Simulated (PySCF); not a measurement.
Ga(H)(OH)(OMe) (CH₅GaO₂), SMILES [GaH]([O]C)[OH].

Coordinates come from a PBE-D3(BJ)/def2-SVP optimisation. The structure was generated by enumeration; whether it is a known compound was not checked. Other conformers were not sampled.

Two levels are set side by side: PBE/def2-TZVP (PySCF) and CAM-B3LYP/def2-TZVP (PySCF). Same geometry, gas phase. Differences are taken from unrounded values.

| quantity | CAM-B3LYP |
|---|---|
| orbital gap (eV) | 9.43 |
| highest occupied level (eV) | -9.19 |
| lowest empty level (eV) | 0.25 |
| dipole moment (D) | 1.83 |
| mean polarisability (bohr³) | 46.5 |

Question: What does PBE give, and how far is it from CAM-B3LYP? (The exact figures need the calculation; the answer reports its results.)

Answer: 
```tsv
quantity	PBE	PBE minus CAM-B3LYP
orbital gap (eV)	4.86	-4.58
highest occupied level (eV)	-6.23	2.95
lowest empty level (eV)	-1.37	-1.62
dipole moment (D)	1.62	-0.20
mean polarisability (bohr³)	50.2	3.7
```

PBE's occupied levels lie high since its potential decays too fast outside the molecule; exact exchange lowers them and widens the gap. Loosely held outer electrons make PBE densities more polarisable. Differences between two approximate levels are no errors against the true value.

Rough cost on one machine, each run with all the roots and properties that it gave: CAM-B3LYP against PBE within a factor of 2.
